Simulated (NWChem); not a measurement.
System: InH$_{5}$SO$_{3}$; SMILES of its parts S.[OH][In]([OH])[OH]

Input file for NWChem:

```
start job
memory heap 200 mb stack 900 mb global 1100 mb
geometry units angstroms noautoz
  In     0.039802     0.527827    -0.020247
  O      1.709186     0.547845     1.079989
  H      2.404593     1.069106     0.662651
  O     -0.182450     1.658743    -1.649621
  H     -1.094607     1.640643    -1.961801
  O     -1.594834    -0.141049     1.026470
  H     -1.630356     0.142744     1.947599
  S     -0.147722    -2.186314    -0.538652
  H      0.825509    -2.365985     0.383527
  H     -1.065047    -1.719824     0.408738
end
basis spherical
  * library def2-svp
end
ecp
  In library def2-ecp
end
dft
  xc b3lyp
  iterations 200
  vectors input hcore
end
task dft gradient
```

Output (shortened):

```
             Northwest Computational Chemistry Package (NWChem) 7.3.0
             --------------------------------------------------------

 C1  symmetry detected

                             Geometry "geometry" -> ""
                             -------------------------

 Output coordinates in angstroms (scale by  1.889725989 to convert to a.u.)

  No.       Tag          Charge          X              Y              Z
 ---- ---------------- ---------- -------------- -------------- --------------
    1 In                  49.0000     0.00260482    -0.46453921    -0.04102538
    2 O                    8.0000     1.93333984    -0.77716082     0.37405642
    3 H                    1.0000     2.04543361    -1.41683603     1.08660505
    4 O                    8.0000    -1.45853015    -1.54632765     0.78240947
    5 H                    1.0000    -2.30456826    -1.36687074     0.35599525
    6 O                    8.0000    -0.28056404     0.49205126    -1.83540452
    7 H                    1.0000     0.32415335     0.22429192    -2.53747341
    8 S                   16.0000    -0.17201622     2.23640091     0.54625679
    9 H                    1.0000     1.17874507     2.24393839     0.61879281
   10 H                    1.0000    -0.17310547     1.94698077    -0.82227552

 Effective nuclear repulsion energy (a.u.)     643.4246687210

                                 NWChem DFT Module
                                 -----------------

 Summary of "ao basis" -> "ao basis" (spherical)
 ------------------------------------------------------------------------------
       Tag                 Description            Shells   Functions and Types
 ---------------- ------------------------------  ------  ---------------------
 In                         def2-svp                10       26   4s4p2d
 O                          def2-svp                 6       14   3s2p1d
 H                          def2-svp                 3        5   2s1p
 S                          def2-svp                 8       18   4s3p1d

            General Information
            -------------------
          SCF calculation type: DFT
          Wavefunction type:  closed shell.
          No. of atoms     :    10
          No. of electrons :    66
           Alpha electrons :    33
            Beta electrons :    33
          Charge           :     0
          Spin multiplicity:     1
          Use of symmetry is: off; symmetry adaption is: off
          Maximum number of iterations: 200
          AO basis - number of functions:   111
                     number of shells:    51
          Convergence on energy requested:  1.00D-06
          Convergence on density requested:  1.00D-05
          Convergence on gradient requested:  5.00D-04

              XC Information
              --------------
                         B3LYP Method XC Potential
                     Hartree-Fock (Exact) Exchange  0.200
                        Slater Exchange Functional  0.800 local
                    Becke 1988 Exchange Functional  0.720 non-local
              Lee-Yang-Parr Correlation Functional  0.810
                  VWN I RPA Correlation Functional  0.190 local

             Grid Information
             ----------------
          Grid used for XC integration:  medium
          Radial quadrature: Mura-Knowles
          Angular quadrature: Lebedev.
          Tag              B.-S. Rad. Rad. Pts. Rad. Cut. Ang. Pts.
          ---              ---------- --------- --------- ---------
          In                  1.55      123          10.0       590
          O                   0.60       49          12.0       434
          H                   0.35       45          12.0       434
          S                   1.00       88          11.0       590
          Grid pruning is: on
          Number of quadrature shells:   583
          Spatial weights used:  Erf1

      Non-variational initial energy
      ------------------------------

 Total energy =     353.221715
 1-e energy   =       0.000000
 2-e energy   =       0.000000
 HOMO         =     -18.808558
 LUMO         =     -18.735574

   convergence    iter        energy       DeltaE   RMS-Dens  Diis-err
 ---------------- ----- ----------------- --------- --------- ---------
 d= 0,ls=0.0,diis     1   -783.1523848131 -1.14D+03  4.16D-01  4.24D+02
 d= 0,ls=0.0,diis     2   -728.1097691587  5.50D+01  3.94D-01  3.13D+02
 d= 0,ls=0.0,diis     3   -786.9985142237 -5.89D+01  1.54D-01  9.13D+01
 d= 0,ls=0.0,diis     4   -778.4546841092  8.54D+00  9.83D-02  1.65D+02
 d= 0,ls=0.0,diis     5   -814.7420527797 -3.63D+01  4.98D-02  2.01D+01
 d= 0,ls=0.0,diis     6   -812.6885416989  2.05D+00  3.89D-02  2.71D+01
 d= 0,ls=0.0,diis     7   -816.5671847215 -3.88D+00  1.34D-02  2.04D+00
 d= 0,ls=0.0,diis     8   -816.7526993876 -1.86D-01  5.74D-03  6.04D-01
 d= 0,ls=0.0,diis     9   -816.8071586602 -5.45D-02  2.05D-03  1.19D-01
  Resetting Diis
 d= 0,ls=0.0,diis    10   -816.8157214445 -8.56D-03  8.41D-04  3.37D-02
 d= 0,ls=0.0,diis    11   -816.8187829016 -3.06D-03  1.30D-03  5.49D-03
 d= 0,ls=0.0,diis    12   -816.8166305872  2.15D-03  8.16D-04  2.72D-02
 d= 0,ls=0.0,diis    13   -816.8194230999 -2.79D-03  6.68D-05  8.04D-05
 d= 0,ls=0.0,diis    14   -816.8194304081 -7.31D-06  2.45D-05  2.04D-05
 d= 0,ls=0.0,diis    15   -816.8194325583 -2.15D-06  4.92D-06  5.19D-07
 d= 0,ls=0.0,diis    16   -816.8194326189 -6.05D-08  1.46D-06  1.57D-08

         Total DFT energy =     -816.819432618852
      One electron energy =    -1904.332089002734
           Coulomb energy =      804.507239969050
    Exchange-Corr. energy =      -70.216298274528
 Nuclear repulsion energy =      353.221714689359

 Numeric. integr. density =       66.000003956604

                       DFT Final Molecular Orbital Analysis
                       ------------------------------------

 Vector   31  Occ=2.000000D+00  E=-2.854675D-01
              MO Center= -2.6D-02,  3.5D-02, -8.1D-01, r^2= 4.2D+00
   Bfn.  Coefficient  Atom+Function         Bfn.  Coefficient  Atom+Function
  ----- ------------  ---------------      ----- ------------  ---------------
    69      0.371852   6 O  py               68      0.286680   6 O  px
    72      0.279946   6 O  py               51     -0.228857   4 O  pz
    71      0.224801   6 O  px               96      0.195873   8 S  pz
    32     -0.184207   2 O  pz               54     -0.168375   4 O  pz
    31     -0.160598   2 O  py               34     -0.133229   2 O  py

 Vector   32  Occ=2.000000D+00  E=-2.819663D-01
              MO Center= -1.0D+00, -5.1D-01,  4.5D-01, r^2= 4.3D+00
   Bfn.  Coefficient  Atom+Function         Bfn.  Coefficient  Atom+Function
  ----- ------------  ---------------      ----- ------------  ---------------
    50      0.418227   4 O  py               95      0.325527   8 S  py
    53      0.314583   4 O  py               51      0.296360   4 O  pz
    54      0.225226   4 O  pz               92      0.223409   8 S  py
    68      0.148939   6 O  px               89      0.126890   8 S  py
    70      0.126217   6 O  pz               71      0.116143   6 O  px

 Vector   33  Occ=2.000000D+00  E=-2.793497D-01
              MO Center=  1.0D+00, -3.3D-01,  2.4D-01, r^2= 4.1D+00
   Bfn.  Coefficient  Atom+Function         Bfn.  Coefficient  Atom+Function
  ----- ------------  ---------------      ----- ------------  ---------------
    31      0.381124   2 O  py               32      0.341294   2 O  pz
    34      0.288796   2 O  py               35      0.264906   2 O  pz
    95      0.254028   8 S  py               51     -0.183726   4 O  pz
    92      0.176831   8 S  py               68      0.150916   6 O  px
    54     -0.140970   4 O  pz               71      0.122260   6 O  px

 Vector   34  Occ=0.000000D+00  E=-5.320662D-02
              MO Center= -2.9D-02, -5.7D-01, -4.2D-02, r^2= 4.8D+00
   Bfn.  Coefficient  Atom+Function         Bfn.  Coefficient  Atom+Function
  ----- ------------  ---------------      ----- ------------  ---------------
     4      0.693270   1 In s                 3      0.481049   1 In s
    48     -0.337153   4 O  s                 1     -0.333327   1 In s
    29     -0.298802   2 O  s                67     -0.283425   6 O  s
    95      0.234655   8 S  py               30      0.222380   2 O  px
    33      0.207152   2 O  px               42      0.164586   3 H  s

 Vector   35  Occ=0.000000D+00  E= 7.427522D-03
              MO Center=  2.9D-01,  9.3D-01,  2.0D-01, r^2= 6.3D+00
   Bfn.  Coefficient  Atom+Function         Bfn.  Coefficient  Atom+Function
  ----- ------------  ---------------      ----- ------------  ---------------
   103      0.761393   9 H  s                94     -0.566663   8 S  px
    15      0.469190   1 In py               87     -0.413307   8 S  s
    96     -0.358855   8 S  pz              108     -0.359243  10 H  s
    16      0.254360   1 In pz              102      0.247901   9 H  s
    14     -0.209525   1 In px               86     -0.189286   8 S  s

 Vector   36  Occ=0.000000D+00  E= 1.580313D-02
              MO Center=  2.9D-01,  7.6D-01,  8.6D-02, r^2= 6.2D+00
   Bfn.  Coefficient  Atom+Function         Bfn.  Coefficient  Atom+Function
  ----- ------------  ---------------      ----- ------------  ---------------
   103      0.864217   9 H  s                94     -0.610414   8 S  px
    16     -0.539983   1 In pz               87     -0.505148   8 S  s
     3     -0.341752   1 In s                12     -0.306092   1 In py
    67     -0.263195   6 O  s                13     -0.257937   1 In pz
   102      0.254239   9 H  s                95     -0.193150   8 S  py

     Multipole analysis of the density
     ---------------------------------

     L   x y z        total         alpha         beta         nuclear
     -   - - -        -----         -----         ----         -------
     0   0 0 0     -0.000000    -33.000000    -33.000000     66.000000

     1   1 0 0      0.150664      0.144246      0.144246     -0.137827
     1   0 1 0      0.417019    -12.081416    -12.081416     24.579851
     1   0 0 1     -0.201448     -1.186098     -1.186098      2.170748

     2   2 0 0    -40.637078   -125.742651   -125.742651    210.848224
     2   1 1 0      0.413551     -2.240333     -2.240333      4.894216
     2   1 0 1      1.239374     -0.668322     -0.668322      2.576017
     2   0 2 0    -39.799700   -239.887045   -239.887045    439.974391
     2   0 1 1      1.673547      4.569440      4.569440     -7.465333
     2   0 0 2    -39.050343   -102.697554   -102.697554    166.344764

            General Information
            -------------------
          SCF calculation type: DFT
          Wavefunction type:  closed shell.
          No. of atoms     :    10
          No. of electrons :    66
           Alpha electrons :    33
            Beta electrons :    33
          Charge           :     0
          Spin multiplicity:     1
          Use of symmetry is: off; symmetry adaption is: off
          Maximum number of iterations: 200
          AO basis - number of functions:   111
                     number of shells:    51
          Convergence on energy requested:  1.00D-06
          Convergence on density requested:  1.00D-05
          Convergence on gradient requested:  5.00D-04

              XC Information
              --------------
                         B3LYP Method XC Potential
                     Hartree-Fock (Exact) Exchange  0.200
                        Slater Exchange Functional  0.800 local
                    Becke 1988 Exchange Functional  0.720 non-local
              Lee-Yang-Parr Correlation Functional  0.810
                  VWN I RPA Correlation Functional  0.190 local

             Grid Information
             ----------------
          Grid used for XC integration:  medium
          Radial quadrature: Mura-Knowles
          Angular quadrature: Lebedev.
          Tag              B.-S. Rad. Rad. Pts. Rad. Cut. Ang. Pts.
          ---              ---------- --------- --------- ---------
          In                  1.55      123          10.0       590
          O                   0.60       49          12.0       434
          H                   0.35       45          12.0       434
          S                   1.00       88          11.0       590
          Grid pruning is: on
          Number of quadrature shells:   583
          Spatial weights used:  Erf1

          Convergence Information
          -----------------------
          Convergence aids based upon iterative change in
          total energy or number of iterations.
          Levelshifting, if invoked, occurs when the
          HOMO/LUMO gap drops below (HL_TOL):  1.00D-02
          DIIS, if invoked, will attempt to extrapolate
          using up to (NFOCK): 10 stored Fock matrices.

                    Damping( 0%)  Levelshifting(0.5)       DIIS
                  --------------- ------------------- ---------------
          dE  on:    start            ASAP                start
          dE off:    2 iters        200 iters           200 iters

                            NWChem DFT Gradient Module
                            --------------------------

  charge          =   0.00
  wavefunction    = closed shell

                         DFT ENERGY GRADIENTS

    atom               coordinates                        gradient
                 x          y          z           x          y          z
   1 In      0.004922  -0.877852  -0.077527    0.000233   0.001572   0.000034
   2 O       3.653483  -1.468621   0.706864   -0.003932  -0.001269   0.001498
   3 H       3.865309  -2.677432   2.053386   -0.000668   0.002362  -0.002566
   4 O      -2.756222  -2.922136   1.478540    0.000499   0.003134  -0.003470
   5 H      -4.355003  -2.583011   0.672733    0.003156  -0.000405   0.001434
   6 O      -0.530189   0.929842  -3.468412    0.002476  -0.001566   0.002062
   7 H       0.612561   0.423850  -4.795129   -0.001954   0.000939   0.002689
   8 S      -0.325064   4.226185   1.032276    0.001217  -0.003350  -0.001105
   9 H       2.227505   4.240429   1.169349   -0.001026  -0.000228  -0.000172
  10 H      -0.327122   3.679260  -1.553875   -0.000000  -0.001188  -0.000403
```

Level: B3LYP/def2-SVP with def2 effective core potentials on In. All runs use the structure optimised with PBE0/def2-SVP. No frequency run checked for a minimum. def2 effective core potentials on In; no spin-orbit coupling.
